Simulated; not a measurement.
Someone proposes this structure and relaxes it. Mo(O)3 (intended: SMILES [O]=[Mo](=[O])=[O]), positions of Mo1 and O3 exchanged.

```xyz
4

Mo    -0.1712     1.3325    -0.8451
O     -1.1489    -1.1017    -0.0297
O      0.2027    -0.1683    -0.2516
O      1.1173    -0.0624     1.1264
```
Charge 0, spin multiplicity 1.

Q: Describe the outcome of relaxing it with B3LYP (VWN5)/def2-TZVP with def2 ECPs, restricted.

A: After 18 energy evaluations the energy has fallen by 238.3 kcal/mol and it rearranges. Against the start: Newly counted as bonds: Mo1–O2 (2.75 → 1.91 Å), Mo1–O4 (2.74 → 1.68 Å), O2–O3 (1.66 → 1.44 Å). The end point (Cs): minimum.

Final geometry:
```xyz
4

Mo     0.1020     0.6496    -0.1257
O     -1.1460    -0.7974    -0.2061
O      0.1018    -1.1188    -0.8542
O      0.9421     1.2668     1.1860
```

Another start of this set ends 89.0 kcal/mol lower at this level (the intended structure, SMILES [O]=[Mo](=[O])=[O]; C3v). Bonds are judged by distance (1.2 times the sum of covalent radii, 1.32 for bridging hydrogen, 1.5 where pieces are held stiffly; atoms across a flat four-ring of two O, N, S or halogen bridges, and doubly bridged s-block atoms, are not joined).
